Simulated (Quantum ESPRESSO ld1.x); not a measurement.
Input (ld1.x (Quantum ESPRESSO 7.5)):

```
 &input
    zed=93.0,
    iswitch=1,
    rel=1,
    lsd=1,
    dft='PW',
    config='[Rn] 5f3',
    verbosity='high',
    prefix='ld1',
    max_out_wfc=37,
    file_charge='ld1.rho',
 /
```

Command: `OMP_NUM_THREADS=1 ld1.x < ld1.in > ld1.out`

Output:

```
     Program LD1 v.7.5 starts

     --------------------------- All-electron run ----------------------------

     scalar relativistic calculation

     atomic number is 93.00
     dft =PW   lsd =1 sic =0 latt =0  beta=0.20 tr2=1.0E-14
     Exchange-correlation= PW
                           (   1   4   0   0   0   0   0)
     mesh =2143 r(mesh) =  99.82319 a.u. xmin = -8.00 dx = 0.00800
     1 Ry =  13.60569312 eV, c = 137.03599908

     n l     nl                  e(Ry)          e(Ha)          e(eV)
     1 0     1S 1( 1.00)   -8759.659732921   -4379.829866461-119181.2421880
     2 0     2S 1( 1.00)   -1647.132043796    -823.566021898 -22410.3731209
     2 1     2P 1( 3.00)   -1363.188695942    -681.594347971 -18547.1270657
     3 0     3S 1( 1.00)    -419.591378174    -209.795689087  -5708.8315285
     3 1     3P 1( 3.00)    -341.043235107    -170.521617554  -4640.1295985
     4 0     4S 1( 1.00)    -109.794606109     -54.897303055  -1493.8317173
     4 1     4P 1( 3.00)     -84.157879765     -42.078939883  -1145.0262860
     3 2     3D 1( 5.00)    -274.208039631    -137.104019815  -3730.7904391
     5 0     5S 1( 1.00)     -26.899181442     -13.449590721   -365.9820080
     5 1     5P 1( 3.00)     -18.903424747      -9.451712374   -257.1941961
     4 2     4D 1( 5.00)     -58.829034334     -29.414517167   -800.4097879
     6 0     6S 1( 1.00)      -6.470712114      -3.235356057    -88.0385233
     5 2     5D 1( 5.00)     -10.613885264      -5.306942632   -144.4092657
     4 3     4F 1( 7.00)     -32.109633092     -16.054816546   -436.8738141
     6 1     6P 1( 3.00)      -4.435636352      -2.217818176    -60.3499070
     5 3     5F 1( 3.00)      -3.123142856      -1.561571428    -42.4925233
     1 0     1S 2( 1.00)   -8759.659858214   -4379.829929107-119181.2438927
     2 0     2S 2( 1.00)   -1647.130881198    -823.565440599 -22410.3573030
     2 1     2P 2( 3.00)   -1363.187656800    -681.593828400 -18547.1129275
     3 0     3S 2( 1.00)    -419.568497685    -209.784248843  -5708.5202236
     3 1     3P 2( 3.00)    -341.019609399    -170.509804700  -4639.8081544
     4 0     4S 2( 1.00)    -109.777379952     -54.888689976  -1493.5973435
     4 1     4P 2( 3.00)     -84.141985544     -42.070992772  -1144.8100341
     3 2     3D 2( 5.00)    -274.189044894    -137.094522447  -3730.5320025
     5 0     5S 2( 1.00)     -26.819671446     -13.409835723   -364.9002194
     5 1     5P 2( 3.00)     -18.802146859      -9.401073430   -255.8162402
     4 2     4D 2( 5.00)     -58.811647855     -29.405823928   -800.1732328
     6 0     6S 2( 1.00)      -6.349964711      -3.174982355    -86.3956712
     5 2     5D 2( 5.00)     -10.491622363      -5.245811182   -142.7457942
     4 3     4F 2( 7.00)     -32.085138312     -16.042569156   -436.5405457
     6 1     6P 2( 3.00)      -4.341971135      -2.170985568    -59.0755268
     5 3     5F 2( 0.00)      -2.998258867      -1.499129433    -40.7933900

     final scf error:  8.1E-15 reached in  21 iterations

     Etot =  -57500.857418 Ry,  -28750.428709 Ha, -782339.020345 eV
     Total magnetization:    3.00 Bohr mag.

     Ekin =   68021.277764 Ry,   34010.638882 Ha,  925476.631087 eV
     Encl = -145694.144760 Ry,  -72847.072380 Ha,-1982269.823421 eV
     Eh   =   21103.597855 Ry,   10551.798928 Ha,  287129.076210 eV
     Exc  =    -931.588278 Ry,    -465.794139 Ha,  -12674.904221 eV

     normalization and overlap integrals

     s(1S/1S) =  1.000000  <r> =   0.0134  <r2> =    0.0003  r(max) =   0.0079
     s(1S/2S) = -0.055691
     s(1S/3S) = -0.024320
     s(1S/4S) = -0.012380
     s(1S/5S) = -0.006260
     s(1S/6S) = -0.002886
     s(2S/2S) =  1.000000  <r> =   0.0564  <r2> =    0.0038  r(max) =   0.0476
     s(2S/3S) = -0.016057
     s(2S/4S) = -0.007768
     s(2S/5S) = -0.003881
     s(2S/6S) = -0.001784
     s(2P/2P) =  1.000000  <r> =   0.0527  <r2> =    0.0034  r(max) =   0.0406
     s(2P/3P) = -0.012050
     s(2P/4P) = -0.005560
     s(2P/5P) = -0.002661
     s(2P/6P) = -0.001130
     s(3S/3S) =  1.000000  <r> =   0.1455  <r2> =    0.0243  r(max) =   0.1347
     s(3S/4S) = -0.005779
     s(3S/5S) = -0.002772
     s(3S/6S) = -0.001263
     s(3P/3P) =  1.000000  <r> =   0.1500  <r2> =    0.0261  r(max) =   0.1380
     s(3P/4P) = -0.004729
     s(3P/5P) = -0.002173
     s(3P/6P) = -0.000915
     s(4S/4S) =  1.000000  <r> =   0.3147  <r2> =    0.1117  r(max) =   0.2998
     s(4S/5S) = -0.002034
     s(4S/6S) = -0.000902
     s(4P/4P) =  1.000000  <r> =   0.3397  <r2> =    0.1310  r(max) =   0.3196
     s(4P/5P) = -0.001631
     s(4P/6P) = -0.000670
     s(3D/3D) =  1.000000  <r> =   0.1365  <r2> =    0.0218  r(max) =   0.1121
     s(3D/4D) = -0.003478
     s(3D/5D) = -0.001419
     s(5S/5S) =  1.000000  <r> =   0.6521  <r2> =    0.4753  r(max) =   0.6209
     s(5S/6S) = -0.000601
     s(5P/5P) =  1.000000  <r> =   0.7349  <r2> =    0.6060  r(max) =   0.6889
     s(5P/6P) = -0.000438
     s(4D/4D) =  1.000000  <r> =   0.3522  <r2> =    0.1427  r(max) =   0.3248
     s(4D/5D) = -0.001190
     s(6S/6S) =  1.000000  <r> =   1.4047  <r2> =    2.1970  r(max) =   1.3066
     s(5D/5D) =  1.000000  <r> =   0.8591  <r2> =    0.8372  r(max) =   0.7768
     s(4F/4F) =  1.000000  <r> =   0.3474  <r2> =    0.1411  r(max) =   0.2790
     s(4F/5F) = -0.000613
     s(6P/6P) =  1.000000  <r> =   1.6875  <r2> =    3.1783  r(max) =   1.5456
     s(5F/5F) =  1.000000  <r> =   1.2672  <r2> =    1.9059  r(max) =   1.0034
     s(1S/1S) =  1.000000  <r> =   0.0134  <r2> =    0.0003  r(max) =   0.0079
     s(1S/2S) = -0.055691
     s(1S/3S) = -0.024320
     s(1S/4S) = -0.012379
     s(1S/5S) = -0.006271
     s(1S/6S) = -0.002867
     s(2S/2S) =  1.000000  <r> =   0.0564  <r2> =    0.0038  r(max) =   0.0476
     s(2S/3S) = -0.016057
     s(2S/4S) = -0.007768
     s(2S/5S) = -0.003888
     s(2S/6S) = -0.001772
     s(2P/2P) =  1.000000  <r> =   0.0527  <r2> =    0.0034  r(max) =   0.0406
     s(2P/3P) = -0.012050
     s(2P/4P) = -0.005560
     s(2P/5P) = -0.002667
     s(2P/6P) = -0.001115
     s(3S/3S) =  1.000000  <r> =   0.1455  <r2> =    0.0242  r(max) =   0.1347
     s(3S/4S) = -0.005779
     s(3S/5S) = -0.002777
     s(3S/6S) = -0.001255
     s(3P/3P) =  1.000000  <r> =   0.1500  <r2> =    0.0261  r(max) =   0.1380
     s(3P/4P) = -0.004729
     s(3P/5P) = -0.002178
     s(3P/6P) = -0.000904
     s(4S/4S) =  1.000000  <r> =   0.3147  <r2> =    0.1117  r(max) =   0.2998
     s(4S/5S) = -0.002037
     s(4S/6S) = -0.000896
     s(4P/4P) =  1.000000  <r> =   0.3397  <r2> =    0.1309  r(max) =   0.3196
     s(4P/5P) = -0.001635
     s(4P/6P) = -0.000661
     s(3D/3D) =  1.000000  <r> =   0.1365  <r2> =    0.0218  r(max) =   0.1121
     s(3D/4D) = -0.003478
     s(3D/5D) = -0.001423
     s(5S/5S) =  1.000000  <r> =   0.6514  <r2> =    0.4741  r(max) =   0.6209
     s(5S/6S) = -0.000598
     s(5P/5P) =  1.000000  <r> =   0.7338  <r2> =    0.6042  r(max) =   0.6889
     s(5P/6P) = -0.000433
     s(4D/4D) =  1.000000  <r> =   0.3522  <r2> =    0.1426  r(max) =   0.3248
     s(4D/5D) = -0.001193
     s(6S/6S) =  1.000000  <r> =   1.4107  <r2> =    2.2167  r(max) =   1.3066
     s(5D/5D) =  1.000000  <r> =   0.8577  <r2> =    0.8348  r(max) =   0.7768
     s(4F/4F) =  1.000000  <r> =   0.3473  <r2> =    0.1410  r(max) =   0.2790
     s(4F/5F) = -0.000609
     s(6P/6P) =  1.000000  <r> =   1.7005  <r2> =    3.2280  r(max) =   1.5456
     s(5F/5F) =  1.000000  <r> =   1.2799  <r2> =    1.9520  r(max) =   1.0034

     ------------------------ End of All-electron run ------------------------
```

Run on one thread of a shared host, so times are rough (Intel(R) Xeon(R) Processor @ 2.60GHz): 0.83 s of CPU time, 1.4 s wall, 21 iterations on 2143 mesh points.
